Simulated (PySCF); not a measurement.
**Fr (francium, neutral) across methods**

[Rn] 7p1, 2P determinant (an excited configuration). Computed with PySCF 2.14 in ANO-RCC-VTZP (9s8p5d3f2g, 97 functions), with scalar relativity by spin-free X2C-1e.

| method | E (hartree) | mean ε 6p α (eV) | mean ε 6p β (eV) | mean ε 7p α (eV) | Σ⟨r²⟩ (bohr²) | ⟨S²⟩ |
| --- | --- | --- | --- | --- | --- | --- |
| PBE | -24264.38 | -13.826 | -13.800 | -1.557 | 145.1 | 0.750 |
| UHF | -24257.47973 | -18.338 | -18.301 | -2.237 | 147.9 | 0.750 |
| LDA | -24250.11 | -13.997 | -13.974 | -1.530 | 143.7 | 0.750 |
| r2SCAN | -24264.15 | -14.270 | -14.266 | -1.499 | 146.2 | 0.750 |
| PBE0 | -24263.99 | -15.224 | -15.196 | -1.786 | 145.6 | 0.750 |

Spin-orbit coupling, absent here, splits the open shell strongly.
